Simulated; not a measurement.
Species: No I. Configuration: [Rn] 5f14 7s2 (the NIST ground configuration). Method: non-relativistic Kohn-Sham, Tao-Mo meta-GGA, spin-unpolarised, spherical densities, point nucleus; meta-GGA in the generalised Kohn-Sham scheme; relativity is left out, which matters for an element this heavy; computed with a radial shooting solver on a logarithmic mesh with Libxc functionals.

X-ray form factor f0, the Fourier transform of the density (f0(0) = 102):

sin(theta)/lambda (1/angstrom),f0 (electrons)
0.05,100.303
0.1,96.526
0.15,92.122
0.2,87.372
0.25,82.422
0.3,77.534
0.4,68.667
0.5,61.266
0.6,55.102
0.8,45.570
1,38.826
1.25,32.724
1.5,27.762
2,19.775

Timing: the calculation behind this needed 0.2 s of wall time on one thread (processor not recorded).
